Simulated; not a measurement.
One start relaxed at several levels (unnamed code in def2-TZVP; the program runs unrestricted): TiO, multiplicity 5.

```xyz
2

Ti     0.0318     0.0145    -1.0608
O     -0.0318    -0.0145     1.0608
```
Charge 0, spin multiplicity 5.

Bonds are judged by distance (1.2 times the sum of covalent radii, 1.32 for bridging hydrogen, 1.5 where pieces are held stiffly; atoms across a flat four-ring of two O, N, S or halogen bridges, and doubly bridged s-block atoms, are not joined).

The multiplicity alone is fixed; the levels may sit in different spatial states.

| level | first stationary point | lowering from it (kcal/mol) | final structure | point group | O–Ti bonds (Å) | lowest mode (cm⁻¹) | rough cost (core-s, shared machine) |
|---|---|---|---|---|---|---|---|
| PBE | minimum | 0.0 | same bonds | C∞v | 1.894 | 626 | 200 |
| r2SCAN | minimum | 0.0 | same bonds | C∞v | 1.901 | 638 | 400 |
| B3LYP (VWN5) | minimum | 0.0 | same bonds | C∞v | 1.915 | 620 | 200 |
| PBE0 | minimum | 0.0 | same bonds | C∞v | 1.899 | 635 | 200 |

PBE: At this level the state lies 83.1 kcal/mol above the end found at multiplicity 3.
PBE, B3LYP (VWN5), PBE0: At the end point <S²> = 6.00.
r2SCAN: At this level the state lies 73.4 kcal/mol above the end found at multiplicity 3.
r2SCAN: At the end point <S²> = 6.01.
B3LYP (VWN5): At this level the state lies 70.8 kcal/mol above the end found at multiplicity 3.
PBE0: At this level the state lies 69.0 kcal/mol above the end found at multiplicity 3.
